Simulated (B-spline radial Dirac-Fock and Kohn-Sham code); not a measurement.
**Bk⁵⁺: photoemission with Mg Kα (1253.6 eV) photons**

System: berkelium as Bk⁵⁺, 1s2 2s2 2p6 3s2 3p6 3d10 4s2 4p6 4d10 4f14 5s2 5p6 5d10 5f6 6s2 6p6.

Input file task.json (cfg lists n, l and occupation; rrms is the nuclear radius in fm):

```json
{"items": [{
  "Z": 97,
  "q": 5,
  "cfg": [[1, 0, 2], [2, 0, 2], [2, 1, 6], [3, 0, 2], [3, 1, 6], [3, 2, 10], [4, 0, 2], [4, 1, 6], [4, 2, 10], [4, 3, 14], [5, 0, 2], [5, 1, 6], [5, 2, 10], [5, 3, 6], [6, 0, 2], [6, 1, 6]],
  "A": 247,
  "rrms": 5.8153,
  "do": ["binding", "quiet", "photo", "scan"],
  "hv": [21.22, 53.0, 189.0, 200, 800, 1253.6, 1320.0, 1810.0, 2000, 2984.4, 3120.0, 5180.0, 8047.8, 30000, 92000.0, 130000.0]
}]}
```

Run with: `python xray_run.py task.json out`

Model: the independent-particle Dirac-Slater model, thresholds from Dirac-Fock. Program: an atomic code on a B-spline grid. The asymmetry parameter β is from the dipole term alone. Kinetic energies are from the vacuum level. Open shells are spread statistically over j, without multiplet splitting.

| subshell | electrons | binding (eV) | kinetic (eV) | σ (kb) | β |
| --- | --- | --- | --- | --- | --- |
| 4d3/2 | 4 | 1034.8 | 218.8 | 192 | -0.13 |
| 4d5/2 | 6 | 978.2 | 275.4 | 311 | 0.30 |
| 4f5/2 | 6 | 587.9 | 665.7 | 597 | 0.71 |
| 4f7/2 | 8 | 573.0 | 680.6 | 769 | 0.75 |
| 5s | 2 | 479.5 | 774.1 | 14.1 | 1.38 |
| 5p1/2 | 2 | 401.9 | 851.7 | 11.1 | 0.95 |
| 5p3/2 | 4 | 323.7 | 929.9 | 48.0 | 1.04 |
| 5d3/2 | 4 | 206.8 | 1046.8 | 50.5 | 0.80 |
| 5d5/2 | 6 | 194.9 | 1058.7 | 76.6 | 1.14 |
| 5f5/2 | 2.57 | 71.58 | 1182.0 | 25.8 | 1.00 |
| 5f7/2 | 3.43 | 69.87 | 1183.7 | 32.9 | 1.02 |
| 6s | 2 | 123.6 | 1130.0 | 3.59 | 1.46 |
| 6p1/2 | 2 | 96.64 | 1157.0 | 2.63 | 1.16 |
| 6p3/2 | 4 | 81.02 | 1172.6 | 9.81 | 1.16 |

Branching ratios of the spin-orbit partners (statistical value in brackets): 4d 1.62 (1.50), 4f 1.29 (1.33), 5p 4.33 (2.00), 5d 1.52 (1.50), 5f 1.27 (1.33), 6p 3.73 (2.00).

Values without a named source are computed, but for edge energies of neutral atoms, which are taken from tables.
